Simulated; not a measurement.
Reactions of CH5AlN2 (`N=[CH][AlH][NH2]`).

Program: an electronic-structure code. Geometries: PBE0-D4/def2-TZVP. ΔE: electronic, gas phase. CCSD(T)/CBS is the MP2 limit (def2-TZVPP, def2-QZVPP) plus CCSD(T) − MP2 in def2-TZVPP, frozen cores. This one scheme is used for every species. DFT in def2-TZVPP. For Br outer-core shells are correlated without core-valence functions, which leaves a few kJ/mol of doubt a bond. Scalar relativity is left out up to krypton. One conformer a species, not always the lowest. Close contacts that the SMILES don't draw, and that count in the energies: Br···Al 2.84 Å in `[NH2][AlH][CH2]Br`.

```
                                                     reaction  CCSD/CBS(def2) (eV)  B2PLYP (eV)
         `N=[CH][AlH][NH2]` + `BS` → `B[S][AlH][NH2]` + `C=N`                -1.15        -1.11
     `N=[CH][AlH][NH2]` + `CBr` → `[NH2][AlH][CH2]Br` + `C=N`                -0.13        -0.11
        `N=[CH][AlH][NH2]` + `COC` → `COCC=N` + `[NH2][AlH2]`                 0.10         0.11
      `N=[CH][AlH][NH2]` + `C=S` → `[NH2][AlH][CH]=S` + `C=N`                -0.20        -0.19
`N=[CH][AlH][NH2]` + `F[SiH3]` → `N=C[SiH2]F` + `[NH2][AlH2]`                 0.01         0.01
```

(1) Give the CCSD(T)/CBS values in the same order. (Best estimate.)

Largest T1 diagnostic: 0.016, for `C=S`.

Results:

(1) The calculation gave: -1.15, -0.15, 0.09, -0.21, 0.00 eV.

Wall-clock times of runs on species here (4 to 12 atoms): PBE0-D4/def2-TZVPP single point (13 runs), 0.55 to 3.1 s each; PBE0-D4/def2-TZVP vibrational analysis (12 runs), 7.5 s to 2 min each. They ran on 2 to 4 threads of various AMD EPYC, Arm Neoverse and Intel Xeon processors (where recorded). Some hosts were shared, so the times are rough. The program was a development build.
